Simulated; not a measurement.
The numbers below are computed, except where a source is named.
Species: the uranium ion U82+. Configuration: [Ne]. Code: a radial shooting solver on a logarithmic mesh with Libxc functionals. Model: scalar-relativistic Kohn-Sham, r2SCAN, spin-polarised, spherical densities, finite nucleus; meta-GGA in the generalised Kohn-Sham scheme; Fermi nuclear charge, rms radius 5.8571 fm.

Radial electron density D(r) = 4 pi r^2 rho(r):

r (bohr),D(r) (e/bohr)
0.001151,25.50
0.001267,28.79
0.001395,32.43
0.001523,36.09
0.001676,40.46
0.001831,44.80
0.002015,49.92
0.002218,55.43
0.002422,60.80
0.002666,66.99
0.002935,73.47
0.003205,79.60
0.003528,86.42
0.003883,93.27
0.00424,99.44
0.004668,105.9
0.005138,112.0
0.00561,116.9
0.006176,121.5
0.006798,125.1
0.007423,127.4
0.008171,128.6
0.008995,128.4
0.009822,127.0
0.01081,124.2
0.01181,120.8
0.013,116.5
0.01431,111.9
0.01562,108.2
0.0172,105.0
0.01893,103.4
0.02067,103.8
0.02275,106.6
0.02504,111.7
0.02735,118.1
0.0301,126.3
0.03314,134.6
0.03618,141.0
0.03983,145.4
0.04384,145.7
0.04788,141.8
0.0527,132.5
0.05801,118.4
0.06335,102.4
0.06973,83.00
0.07614,65.04
0.08382,46.89
0.09226,31.54
0.1007,20.51
0.1109,11.84
0.1221,6.248
0.1333,3.187
0.1467,1.378
0.1615,0.5296
0.1764,0.1967
0.1942,0.05827

D(r) has 2 maxima, at r = 0.00844, 0.0421 bohr, and minima at 0.0194 bohr, inside which lie 1.97 electrons.

Run time: the run behind this took 0.06 s on one thread (processor not recorded).
